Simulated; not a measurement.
Values are calculated unless marked as measured or tabulated.
Q: Rn III, configuration [Hg] 6p4. Level of theory: Dirac Kohn-Sham, exchange-only B88, spin-unpolarised, spherical densities, point nucleus; open shells are shared between the two j in proportion to 2j + 1 (a radial shooting solver on a logarithmic mesh with Libxc functionals). Some entries of the table are withheld. Estimate them.

| orbital | occ. | eigenvalue (eV) | <1/r> (bohr^-1) | <r^2> (bohr^2) |
|---|---|---|---|---|
| 1s1/2 | 2 | -98483.03 | 109.5 | 0.0003148 |
| 2s1/2 | 2 | -17930.55 | 27.30 | 0.004692 |
| 2p1/2 | 2 | -17248.16 | 27.21 | 0.003277 |
| 2p3/2 | 4 | -14495.69 | 21.08 | 0.004452 |
| 3s1/2 | 2 | -4410.317 | 9.983 | 0.03036 |
| 3p1/2 | 2 | -4101.744 | 9.884 | 0.02747 |
| 3p3/2 | 4 | -3479.189 | 8.273 | 0.03371 |
| 3d3/2 | 4 | -2980.066 | 8.176 | 0.02553 |
| 3d5/2 | 6 | -2849.784 | 7.830 | 0.02721 |
| 4s1/2 | 2 | -1065.063 | (1) | 0.1435 |
| 4p1/2 | 2 | -929.2527 | 4.146 | 0.1446 |
| 4p3/2 | 4 | -772.7372 | 3.589 | 0.1742 |
| 4d3/2 | 4 | -553.4992 | 3.400 | 0.1777 |
| 4d5/2 | 6 | -524.3580 | 3.279 | 0.1876 |
| 4f5/2 | 6 | -238.1487 | 2.975 | 0.1937 |
| 4f7/2 | 8 | -231.1069 | 2.929 | 0.1992 |
| 5s1/2 | 2 | -219.3408 | 1.824 | 0.6621 |
| 5p1/2 | 2 | -170.1625 | 1.706 | 0.7401 |
| 5p3/2 | 4 | -137.3882 | 1.502 | 0.9016 |
| 5d3/2 | 4 | -67.0582 | 1.251 | 1.274 |
| 5d5/2 | 6 | -62.6178 | 1.206 | 1.358 |
| 6s1/2 | 2 | -39.2405 | 0.7202 | 3.678 |
| 6p1/2 | 1.33333 | -27.0822 | 0.6184 | (2) |
| 6p3/2 | 2.66667 | -22.7456 | 0.5442 | (3) |

A: 
(1) 4s1/2 <1/r> (bohr^-1): 4.258
(2) 6p1/2 <r^2> (bohr^2): 4.903
(3) 6p3/2 <r^2> (bohr^2): 6.144

The run behind this needed 0.19 s of wall time on one thread (processor not recorded).
